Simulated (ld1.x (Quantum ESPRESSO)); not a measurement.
**Eu (Z = 63) PAW: all-electron and pseudo phase curves**

europium (Eu), PAW, made with ld1.x (Quantum ESPRESSO) 7.5 (PW91, scalar-relativistic). Core [Kr] 4d10, reference 4f6.5 5s2 5p6 5d0.5 6s2 6p0. Waves: 5s (bound): rcut 1.75, rcutus 2.25 bohr; 6s (bound): rcut 1.75, rcutus 2.25 bohr; 5p (bound): rcut 2.10, rcutus 2.75 bohr; 6p (bound, empty): rcut 2.10, rcutus 2.75 bohr; 5d (bound): rcut 2.20, rcutus 2.80 bohr; 5d channel at 1.4 Ry: rcut 2.20, rcutus 2.80 bohr; 4f (bound): rcut 0.85, rcutus 1.05 bohr; 4f channel at 1.5 Ry: rcut 0.85, rcutus 1.05 bohr. Local part: all-electron potential smoothed inside 1.90 bohr (lloc = -1). Core correction: a·sin(br)/r model core, default radius (core density twice the valence density). Augmentation charge: PSQ, radius 0.65 bohr.

The phase is arctan(r·u′/u) with u = r·R(r), unwrapped; energies in Ry, scanned from -5 to 5 Ry. A pole is an energy at which the radial function vanishes at the test radius. The pseudo phase is shifted by a multiple of π to meet the all-electron one at the reference energy, and phase errors are pseudo minus all-electron; the curves can meet again beyond the range given. Levels narrower than the energy grid can be missing from the lists of poles.

```csv
channel,radius (bohr),reference energy (Ry),"poles, all-electron","poles, pseudo",unbroken range about the reference energy with phases within 0.05 rad,phase error 1 Ry above the reference energy (rad)
s,3.04,-0.29,"-3.38, 2.22","-3.38, 2.23",the whole range,+0.000
p,3.04,-0.10,"-1.73, 3.46","-3.63, -1.73, 2.85",-3.4 to 0.6,-0.121
d,3.04,-0.16,0.54,0.54,the whole range,+0.000
f,3.04,-0.40,"-0.38, 3.19","-0.38, 3.19",the whole range,+0.000
```

The ghost test of this file was not conclusive. Its overlap operator is not positive definite in a basis up to 400 Ry (lowest eigenvalue p -0.24, d -0.13), so the file is unfit for use: the generalised eigenproblem breaks down once the basis is large enough, and its test numbers describe a broken file.

Phases in the p channel:

```tsv
E (Ry)	all-electron	pseudo
-5.00	1.411	4.560
-4.48	1.400	4.554
-3.96	1.385	4.562
-3.44	1.364	1.297
-2.92	1.331	1.310
-2.40	1.247	1.232
-1.88	-1.175	-1.175
-1.36	-1.736	-1.740
-0.84	-1.830	-1.833
-0.32	-1.937	-1.937
0.20	-2.150	-2.152
0.72	-2.834	-2.903
1.24	-4.022	-4.131
1.76	-4.425	-4.494
2.28	-4.572	-4.630
2.80	-4.649	-4.707
3.32	-4.701	-4.765
3.84	-4.742	-4.819
4.36	-4.780	-4.884
4.88	-4.823	-4.980
```

Time and hardware: the run behind this took 2.9 s (wall time) on one thread (processor not recorded).
